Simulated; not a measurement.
Coulomb parameter of the 5f shell of the nobelium ion No2+ in the model configuration [Rn] 5f12.5 7p1.5, as a second difference U = [E(n + 0.5) + E(n - 0.5) - 2 E(n)] / (0.5)^2 with all orbitals relaxed. "Bare": the charge of the atom changes with n. "Screened": the 7p shell takes up the change at fixed total charge, which measures U(5f,5f) + U(7p,7p) - 2 U(5f,7p). All-electron calculation, scalar-relativistic Kohn-Sham, PBE, spin-unpolarised, spherical densities, finite nucleus; Fermi nuclear charge, rms radius 5.9 fm (estimated from 0.836 A^(1/3) + 0.57 fm). Program: a radial shooting solver on a logarithmic mesh with Libxc functionals.

| case | configuration | E - E(n) (eV) |
|---|---|---|
| start | [Rn] 5f12.5 7p1.5 | 0.000 |
| bare +0.5 | [Rn] 5f13 7p1.5 | -14.896 |
| bare -0.5 | [Rn] 5f12 7p1.5 | 18.845 |
| screened +0.5 | [Rn] 5f13 7p1 | -9.283 |
| screened -0.5 | [Rn] 5f12 7p2 | 11.005 |

U(bare) = 15.798 eV, U(screened by 7p) = 6.889 eV, against the Slater integral F0(5f,5f) = 24.955 eV with frozen orbitals.

Cost: 5 timed runs behind this needed 0.17 to 0.18 s of wall time each (median 0.17 s), on one thread (processor not recorded).
